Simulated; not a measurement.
Values are calculated unless marked as measured or tabulated.
Task: Coulomb parameter of the 6d shell of the dubnium ion Db+ in the model configuration [Rn] 5f14 6d1 7s2 7p1, as a second difference U = [E(n + 0.25) + E(n - 0.25) - 2 E(n)] / (0.25)^2 with all orbitals relaxed. "Bare": the charge of the atom changes with n. "Screened": the 7p shell takes up the change at fixed total charge, which measures U(6d,6d) + U(7p,7p) - 2 U(6d,7p). Code: a radial shooting solver on a logarithmic mesh with Libxc functionals. Model: Dirac Kohn-Sham, PBE, spin-unpolarised, spherical densities, point nucleus; open shells are shared between the two j in proportion to 2j + 1. Estimate both.

Result: U(bare) = 8.749 eV, U(screened by 7p) = 1.227 eV.

Time and hardware: 5 timed runs behind this needed 0.27 to 0.28 s of wall time each (median 0.28 s), on one thread (processor not recorded).
